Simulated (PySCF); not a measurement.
F$_{2}$Ge, triplet, geometry from GFN2-xTB (the spin is typed, not shown lowest).

Here is a job for PySCF.
```python
from pyscf import gto, scf, dft, solvent

mol = gto.M(
    atom='''
Ge    0.036257   -0.024283    0.335109
F     0.806332    1.547923   -0.580926
F    -0.935245   -1.461585   -0.610573
''',
    basis='def2-svp',
    charge=0,
    spin=2,
    verbose=4,
)

mf = dft.UKS(mol)
mf.xc = 'b3lyp'
mf = mf.PCM()
mf.with_solvent.method = 'IEF-PCM'
mf.with_solvent.eps = 2.3741
mf.kernel()
```

Task: Estimate the nuclear repulsion energy that B3LYP/def2-SVP, IEF-PCM(toluene) (PySCF) returns for this input.

Result: 166.5930 Eh

Task: Predict the Mulliken (on the basis functions themselves) charges in atom order from B3LYP/def2-SVP, IEF-PCM(toluene).

Result: Ge1 0.67, F2 -0.33, F3 -0.33

Task: What is the computed HOMO energy (B3LYP/def2-SVP, IEF-PCM(toluene))?

Result: -5.38 eV

Task: What is the computed <S^2> (B3LYP/def2-SVP, IEF-PCM(toluene))?

Result: 2.008

These values belong to the state on which the SCF converged, which isn't shown to be the lowest.
